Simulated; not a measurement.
A set of 12 reactions (isomerisation), with CCSD(T)/CBS values in kJ/mol:

```csv
reaction,ΔE
`CO[SiH](N)[SiH3]` → `NC([SiH3])[SiH2]O`,59.4
`BCC(B)O` → `BC(B)(C)O`,-8.2
`CCC(C)CO` → `CC(C)CCO`,-0.2
`N/C=C(\O)F` → `FC1NCO1`,34.2
`C1CCCC1` → `CC1CCC1`,77.4
`CC(C)(C)F` → `CCC(C)F`,18.6
`C1CCCC1` → `C=CC(C)C`,56.5
`FC(F)=N[SiH3]` → `FC1(F)N[SiH2]1`,99.9
`B[SiH2]OCC` → `CB(C)O[SiH3]`,-307.2
`B/C=C(\C)O` → `BCC(C)=O`,-7.0
`C=N[CH2][GeH3]` → `C[C](=N)[GeH3]`,-37.2
`[CH3][SnH2][SiH2]F` → `FC[SiH2][SnH3]`,223.0
```

Program: an electronic-structure code. Geometries: PBE0-D4/def2-TZVP. ΔE: electronic, gas phase. CBS: MP2 limit from def2 TZ/QZ plus the TZ coupled-cluster correction, frozen cores. Double bonds are as drawn, so ΔE can hold a change between cis and trans. DFT in def2-TZVPP. B3LYP here is the variant with VWN-RPA as its local correlation; programs differ in this. Elements past krypton have def2 core potentials. For Ge, Sn outer-core shells are correlated without core-valence functions, which leaves a few kJ/mol of doubt a bond. Scalar relativity is left out up to krypton. One conformer a species, not always the lowest.

**Question.** Give the mean, mean absolute and largest difference (level minus CCSD(T)/CBS, kJ/mol) for: PBE-D4, r2SCAN-D4, PBE0-D4, B3LYP-D4, ωB97M-V, PBE, PBE0, B3LYP, SCS-MP2/def2-TZVPP, CCSD/def2-TZVPP, CCSD(T)/def2-TZVPP, HF/def2-QZVPP, MP2/def2-QZVPP, SCS-MP2/def2-QZVPP. (An estimate is asked.)

**Answer.** Computed: 
| level | mean | mean absolute | largest |
| --- | --- | --- | --- |
| PBE-D4 | -2.3 | 7.6 | -25.2 |
| r2SCAN-D4 | -0.7 | 4.3 | -13.2 |
| PBE0-D4 | -1.4 | 6.3 | -19.7 |
| B3LYP-D4 | 1.0 | 5.8 | -14.9 |
| ωB97M-V | -2.4 | 3.3 | -13.7 |
| PBE | -2.0 | 7.7 | -24.3 |
| PBE0 | -1.1 | 6.4 | -19.0 |
| B3LYP | 1.5 | 6.8 | -13.5 |
| SCS-MP2/def2-TZVPP | 0.7 | 4.0 | 14.3 |
| CCSD/def2-TZVPP | 0.5 | 4.2 | 10.1 |
| CCSD(T)/def2-TZVPP | -0.1 | 2.6 | 9.0 |
| HF/def2-QZVPP | 5.3 | 12.8 | 42.4 |
| MP2/def2-QZVPP | 0.0 | 4.4 | 12.2 |
| SCS-MP2/def2-QZVPP | 0.8 | 3.5 | 9.3 |

The largest T1 diagnostic in the set is 0.014, for `BCC(C)=O` (customary mark 0.02).

CCSD(T)/CBS is a level of theory with its own doubt, and the functionals carry their triple-zeta basis error, so these figures describe this set and don't rank the functionals.

Wall times of runs on species here (8 to 18 atoms): PBE-D4/def2-TZVPP single point (23 runs), 0.95 to 5 s each on 2 to 4 threads, plus one NVIDIA H100 GPU for 3 of the runs; r2SCAN-D4/def2-TZVPP single point (23 runs), 1.4 to 9 s each on 2 to 4 threads, plus one NVIDIA H100 GPU for 3 of the runs; MP2/def2-QZVPP single point (23 runs), 5.5 to 50 s each on 2 to 4 threads, plus one NVIDIA H100 GPU for 3 of the runs; CCSD(T)/def2-TZVPP single point (23 runs), 3.6 s to 18 min each on 2 to 4 threads, plus one NVIDIA H100 GPU for 3 of the runs. They ran on various AMD EPYC and Arm Neoverse processors (where recorded). Some hosts and some GPUs were shared with other jobs. The program was a development build.
